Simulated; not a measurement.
Reactions of `O[SiH2]S[SiH2]F`.

Isolated molecules relaxed with PBE0-D4/def2-TZVP; ΔE leaves out vibrations. CBS: MP2 limit from def2 TZ/QZ plus the TZ coupled-cluster correction, frozen cores. This one scheme is used for every species. Functionals use def2-TZVPP. For Ge outer-core shells are correlated without core-valence functions, which leaves a few kJ/mol of doubt a bond. Scalar relativity is left out up to krypton. One conformer a species, not always the lowest.

| reaction | CCSD/CBS(def2) (kJ/mol) | B2PLYP (kJ/mol) | CCSD(T)/CBS(def2) (kJ/mol) |
| --- | --- | --- | --- |
| `O[SiH2]S[SiH2]F` + `N[Si](O)(O)F` → `O[Si](O)(F)N[SiH2]F` + `O[SiH2]S` | -10 | -11 | -8 |
| `O[SiH2]S[SiH2]F` + `O[SiH2]O` → `O[SiH2]O[SiH2]F` + `O[SiH2]S` | -63 | -64 | -58 |
| `O[SiH2]S[SiH2]F` + `C[NH][GeH3]` → `C[N]([GeH3])[SiH2]F` + `O[SiH2]S` | -16 | -16 | -16 |
| `O[SiH2]S[SiH2]F` + `[AlH2][SiH2]P` → `O[SiH2][SiH2]P` + `F[SiH2][S][AlH2]` | -47 | -48 | -47 |
| `O[SiH2]S[SiH2]F` + `[CH3][AlH2]` → `F[SiH2][CH2][AlH2]` + `O[SiH2]S` | 46 | 47 | 47 |
| `O[SiH2]S[SiH2]F` + `[SiH3]P` → `F[SiH2]P[SiH3]` + `O[SiH2]S` | 44 | 45 | 44 |
| `O[SiH2]S[SiH2]F` + `C[SiH2]N` → `C[SiH2]N[SiH2]F` + `O[SiH2]S` | -17 | -17 | -15 |
| `O[SiH2]S[SiH2]F` + `C[Si](C)(F)F` → `F[SiH2]S[SiH3]` + `C[Si](F)(F)CO` | 223 | 220 | 222 |
| `O[SiH2]S[SiH2]F` + `S[SiH2]S` → `O[SiH2][SiH2]S` + `F[SiH2]SS` | 186 | 183 | 184 |

Largest T1 diagnostic: 0.014, for `[AlH2][SiH2]P`.

Wall-clock times of runs on species here: PBE0-D4/def2-TZVP vibrational analysis (20 runs), 27 s to 8.5 min each. They ran on 2 to 4 threads of various AMD EPYC, Arm Neoverse and Intel Xeon processors (where recorded), plus one NVIDIA H100 GPU for one of the runs. Some shared hosts and GPUs; development build.
